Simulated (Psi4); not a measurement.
C₂H₉AlOSi, charge -1, doublet, geometry from GFN2-xTB (such geometries of metal compounds can be far from the true shape) (a state made from the parent by changing its charge; the spin is typed, not shown lowest) (a gas-phase anion, which may not be bound at this level), with bond 8-6 at 1.3 times its length. Base run: Psi4 with R2SCAN/pcseg-1.

Here is a job for Psi4.
```
memory 2 GB

molecule mol {
-1 2
  Al   -0.348811    1.109574    0.025886
  C     1.575079    1.935325    0.018947
  H     2.313334    1.445103    0.669354
  H     1.540882    2.984745    0.342838
  H     2.023364    1.947412   -0.984531
  C    -0.912952    1.103268    2.042014
  H    -1.891134    0.628752    2.203298
  H    -1.046816    2.441040    2.524637
  H    -0.221155    0.602930    2.734474
  O    -0.225424   -0.596252   -0.522581
  Si   -0.031553   -2.121726   -0.908719
  H    -0.907941   -3.004335   -0.110693
  H     1.354672   -2.596952   -0.734888
  H    -0.389186   -2.321813   -2.332683
}

set basis pcseg-1
set reference uks

energy('r2scan')
print_variables()
```

Each row names what was changed in the base input (with any setting that the change needs).

| change | ΔE vs base (mEh) | SCF cycles | grid points | basis functions | outcome |
|---|---|---|---|---|---|
| base | 0.000 | 10 | 302089 | 123 | converged |
| puream = false | -7.218 | 10 | 302089 | 128 | converged |
| basis_guess = sto-3g | 0.000 | 9 | 302090 | 123 | converged |
| soscf = true | - | - | - | 123 | stopped with an error |
| scf_type = dfdirj+cosx | 0.000 | 11 | 302089 | 123 | converged |
| e_convergence = 1e-4 | 0.000 | 10 | 302089 | 123 | converged |
| scf_type = out_of_core | 0.169 | 10 | 302089 | 123 | converged |
| damping_percentage = 50 | - | - | - | 123 | cut at the time limit |
| dft_spherical_points = 110 | -0.150 | 10 | 110327 | 123 | converged |
| cholesky_tolerance = 1e-3 (with scf_type cd) | - | - | - | 123 | too little memory |
| guess = modhuckel | 0.000 | 11 | 302089 | 123 | converged |
| guess = gwh | 0.000 | 16 | 302089 | 123 | converged |

Open shells are given as the SCF converged; they aren't shown to be the lowest states, and a large step between rows can be another state.

A gas-phase anion may not be bound at this level; its values then depend on the basis.

- soscf = true: ended with `Fatal Error: Vx: UKS does not support rotated V builds for MGGA's`
- cholesky_tolerance = 1e-3 (with scf_type cd): ended with `Fatal Error: Disk algorithm for CD JK not implemented.` This comes from the memory given to this run: Psi4 keeps Cholesky vectors in memory alone, and scf_type cd is a valid setting that works in most runs.
